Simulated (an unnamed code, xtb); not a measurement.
CH2B2F−: which of two isomers lies lower

We compare X, `FB1[BH-]=C1`, a singlet, with Y, `[BH2-]=C=BF`, a singlet. Both are isolated ions in the gas phase, relaxed with r2SCAN-D4/def2-SVPD.

X (Å):

```yaml
atoms:
  - { symbol: C, position_ang: [0.8449, 0.3180, -0.7953] }
  - { symbol: B, position_ang: [-0.2869, -0.6017, -0.6915] }
  - { symbol: B, position_ang: [-0.3481, 0.8784, -0.0911] }
  - { symbol: F, position_ang: [-0.6787, -1.8910, -1.0331] }
  - { symbol: H, position_ang: [1.8679, 0.5753, -1.1121] }
  - { symbol: H, position_ang: [-0.6881, 1.9170, 0.4513] }
```

Y (Å):

```xyz
6

C    -2.3764    0.6380    1.1161
B    -2.2120   -0.6477    0.7359
B    -2.5544    2.0314    1.5271
F    -2.0482   -1.9272    0.3576
H    -3.5977    2.6686    1.3399
H    -1.6766    2.6908    2.0965
```

Energies in hartree; the thermal terms are from r2SCAN-D4/def2-SVPD harmonic frequencies (ideal gas, rigid rotor, one conformer each, 298.15 K, 1 atm) and include the zero-point energy:

```
                               X           Y
E, CCSD(T)/def2-SVPD  −188.256486  −188.236275
    E, MP2/def2-SVPD  −188.213945  −188.192221
  E, MP2/def2-TZVPPD  −188.537410  −188.515874
   zero-point energy     0.031388     0.028809
        H(298 K) − E     0.036356     0.034764
        G(298 K) − E     0.005524     0.003033
```

Problem. Correct the CCSD(T) difference for the basis set by the MP2 change, then work out ΔE, ΔE₀, ΔH and ΔG for X → Y in kJ/mol (1 Eh = 2625.50 kJ/mol) and the equilibrium ratio [Y]/[X].

Solution. 1. Differences Y − X: CCSD(T) +0.020211, MP2 in the small set +0.021724, MP2 in the large set +0.021536 Eh.
2. ΔE = +0.020211 + (+0.021536 − (+0.021724)) = +0.020023 Eh = +52.57 kJ/mol.
3. ΔE₀ = ΔE + ΔZPE = +0.020023 + (−0.002579) Eh = +45.80 kJ/mol.
4. ΔH = ΔE + (−0.001592) Eh = +48.39 kJ/mol.
5. ΔG = ΔE + (−0.002491) Eh = +46.03 kJ/mol, so ΔS = (ΔH − ΔG)/T = +7.9 J/(mol K).
6. kT = 0.9442 mEh, so K = [Y]/[X] = exp(−ΔG/kT) = exp(−18.57) ≈ 8.6 × 10^−9.

Structure X is favoured at this temperature. An error of 4 kJ/mol in ΔG would change K by a factor of 5. GFN2-xTB gave ΔE the other sign. Mirror images and further conformers aren't counted.

As drawn, Y has 1 C=B, 1 B–H in place of 1 B–B, 1 C–B, 1 C–H. Structure X has a 3-membered ring, Y no ring.

Other levels gave ΔE = −42.3 (GFN2-xTB); +87.6 (HF/STO-3G, GFN2-xTB geometries); +60.6 (r2SCAN-D4/def2-SVPD//GFN2-xTB); +63.5 (r2SCAN-D4/def2-SVPD); +51.1 (HF/def2-SVPD); +57.0 (MP2/def2-SVPD); +53.1 (CCSD(T)/def2-SVPD) kJ/mol. The correlated steps freeze 4 core orbitals. Programs: unnamed code, xtb 6.7.1.

Wall time of the runs with 6 atoms in the input: unnamed code (12 runs), 0.34 s to 2.8 min each. They ran on one thread of AMD EPYC (Zen 3). Each time covers all that its run computed. The hosts were shared, and the unnamed code was a development build.
